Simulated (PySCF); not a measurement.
## Radial density of Es⁵⁴⁺ (einsteinium, charge +54)

M06, [Kr] 4d9, 2D determinant. Calculation: PySCF 2.14, in an even-tempered Gaussian basis (18 s from 7.4 bohr⁻², ratio 2.5; 14 p from 9.7 bohr⁻², ratio 2.5; 8 d from 9.7 bohr⁻², ratio 2.5; 4 f from 47 bohr⁻², ratio 2.7; 3 g from 71 bohr⁻², ratio 2.7); scalar relativity by spin-free X2C-1e.

| r (bohr) | 4πr²ρ (e/bohr) | 4πr²(ρα − ρβ) |
| --- | --- | --- |
| 0.0125 | 131.1 | 0.0049 |
| 0.0210 | 144.4 | 0.0517 |
| 0.0354 | 199.0 | 0.3843 |
| 0.0595 | 159.8 | 1.5102 |
| 0.100 | 185.4 | 1.4566 |
| 0.168 | 93.04 | 0.4368 |
| 0.283 | 86.60 | 4.6976 |
| 0.477 | 9.566 | 0.5930 |
| 0.802 | 0.02598 | 0.0020 |

Densities and radii are taken from the X2C orbitals without a picture-change correction, which distorts them close to the nucleus.

Spin-orbit coupling, absent here, splits the open shell strongly.
